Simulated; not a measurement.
A nudged elastic band was laid between two geometries of C2H4ClNSi (9 atoms, charge 0, multiplicity 1).

Computed with RKS PBE-D4/def2-mTZVP.

```
movable images  : 7
climbing image  : yes
spring          : 5.0 eV/Å²
optimiser       : quadratic models (default)
start path      : IDPP
force threshold : 0.03 eV/Å
iteration limit : 60
end points      : relaxed
```

Image 0:

```xyz
9
Properties=species:S:1:pos:R:3
N -0.409 0.591 -1.886
C -0.297 0.029 -0.753
Si 0.802 -1.105 0.264
C -0.407 0.325 0.699
Cl -0.144 1.989 1.334
H -0.848 1.528 -1.778
H 2.264 -0.841 0.153
H 0.436 -2.452 0.793
H -1.307 -0.111 1.157
```

Image 8:

```xyz
9
Properties=species:S:1:pos:R:3
N -0.690 1.057 -1.565
C -0.409 0.259 -0.620
Si 0.747 -1.013 0.192
C -0.409 0.361 0.856
Cl -0.045 1.902 1.703
H -0.428 0.658 -2.481
H 2.201 -0.736 0.017
H 0.413 -2.418 0.574
H -1.292 -0.115 1.306
```

Q: What changes between the two ends?

A: No bond is made or broken. The dihedral H6–N1–C2–C4 changes from -12 to 171° by way of a nearly straight angle H6–N1–C2 (up to 176°), not by a turn about the bond.

Q: Give the energies along the band, and the barrier.

A: The forces met the threshold. The highest image is number 4 of 0 to 8, 21.9 kcal/mol above the first end and 22.7 kcal/mol above the last; the last end lies 0.9 kcal/mol below the first. A vibrational analysis at the climbing image gives one clearly imaginary mode, 944i cm⁻¹: a first-order saddle point.

```csv
image,path coordinate (Å),energy (kcal/mol),angle H6–N1–C2 (°)
0,0.00,0.0,110
1,0.32,0.9,113
2,0.65,4.5,121
3,0.97,13.4,142
4,1.30,21.9,176
5,1.61,12.6,145
6,1.93,3.7,123
7,2.25,0.2,115
8,2.56,-0.9,111
```

Q: What is the geometry of the highest image?

A: 
```xyz
9
Properties=species:S:1:pos:R:3:forces:R:3
N -0.560 0.871 -1.708 -0.02 -0.01 0.00
C -0.447 0.204 -0.704 0.00 0.00 0.00
Si 0.803 -1.152 0.212 0.02 -0.01 0.00
C -0.444 0.205 0.751 -0.01 0.01 0.00
Cl -0.336 1.749 1.727 0.00 0.00 0.00
H -0.611 1.474 -2.504 0.01 0.00 0.00
H 2.197 -0.631 0.041 0.00 0.00 0.00
H 0.798 -2.391 1.067 0.00 0.00 0.00
H -1.311 -0.376 1.102 0.00 0.00 0.00
```

Q: What are the harmonic wavenumbers there?

A: 944i, 158, 198, 216, 234, 384, 412, 444, 490, 633, 667, 739, 872, 942, 958, 1177, 1927, 2094, 2161, 3000, 3791 cm⁻¹.

The run took 5 min on 2 threads of Arm Neoverse N1, on a shared host, peak memory 0.15 GiB.
